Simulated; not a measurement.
Og I, 118 electrons, occupied as [Rn] 5f14 6d9 7s2 7p6 7d1 (a chosen configuration; the ground configuration is not known). Calculated with a radial shooting solver on a logarithmic mesh with Libxc functionals: Dirac Kohn-Sham, BLYP, spin-unpolarised, spherical densities, finite nucleus; open shells fill j = l - 1/2 first; Fermi nuclear charge, rms radius 6.14 fm (estimated from 0.836 A^(1/3) + 0.57 fm).

Unscreened Slater integrals over Kohn-Sham orbitals (hartree). Large and small components are both included. Empty in this configuration: 7d5/2.

integral             value
F0(7d3/2,7d3/2)    0.13520
F2(7d3/2,7d3/2)   0.063648
F0(7d3/2,7p3/2)    0.18004
F2(7d3/2,7p3/2)   0.062773
G1(7d3/2,7p3/2)   0.057729
G3(7d3/2,7p3/2)   0.035237
F0(7d3/2,7p1/2)    0.18536
G1(7d3/2,7p1/2)   0.022287
F0(7d3/2,7s1/2)    0.18668
G2(7d3/2,7s1/2)  0.0098504
F0(7d3/2,7d5/2)    0.12423
F2(7d3/2,7d5/2)   0.057569
G2(7d3/2,7d5/2)   0.057172
G4(7d3/2,7d5/2)   0.035786
F0(7p3/2,7p3/2)    0.33027
F2(7p3/2,7p3/2)    0.17992
F0(7p3/2,7p1/2)    0.37293
G2(7p3/2,7p1/2)    0.15702
F0(7p3/2,7s1/2)    0.38565
G1(7p3/2,7s1/2)    0.15683
F0(7p3/2,7d5/2)    0.15708
F2(7p3/2,7d5/2)   0.047022
G1(7p3/2,7d5/2)   0.037412
G3(7p3/2,7d5/2)   0.022989
F0(7p1/2,7p1/2)    0.44913
F0(7p1/2,7s1/2)    0.47586
G1(7p1/2,7s1/2)    0.32513
F0(7p1/2,7d5/2)    0.16039
G3(7p1/2,7d5/2)  0.0083670
F0(7s1/2,7s1/2)    0.50952
F0(7s1/2,7d5/2)    0.16122
G2(7s1/2,7d5/2)  0.0050491
F0(7d5/2,7d5/2)    0.11543
F2(7d5/2,7d5/2)   0.053824
F4(7d5/2,7d5/2)   0.033616

Timing: the calculation behind this took 0.27 s of wall time on one thread (processor not recorded).
